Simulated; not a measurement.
Exchange energies: the exact (Fock) value of the Kohn-Sham orbitals and density-functional approximations, as 100 (|E| - |E exact|)/|E exact|, negative where the magnitude is too small. Species: No [Rn] 5f14 7s2; Ra+ [Rn] 7s1; Sb [Kr] 4d10 5s2 5p3. Calculated with a radial shooting solver on a logarithmic mesh with Libxc functionals: non-relativistic Kohn-Sham, exchange-only LDA, spin-polarised, spherical densities, point nucleus. Every spin shell is full or empty, so the densities are truly spherical. Functionals are evaluated on that one density, not self-consistently.

functional             No       Ra+        Sb
exact (hartree)  -511.504  -401.045  -163.596
LDA                 -3.35     -3.68     -4.81
PBE                 -0.28     -0.37     -0.42
PBEsol              -1.58     -1.77     -2.25
PW91                +0.08     +0.01     0.00
OPTX                +2.23     +1.96     +1.25
G96                 +0.52     +0.43     +0.35
APBE                +0.24     +0.19     +0.31
revTPSS             -0.84     -0.93     -0.92

Run times: 3 timed runs behind this took 0.19 to 0.32 s of wall time each, on one thread (processor not recorded).
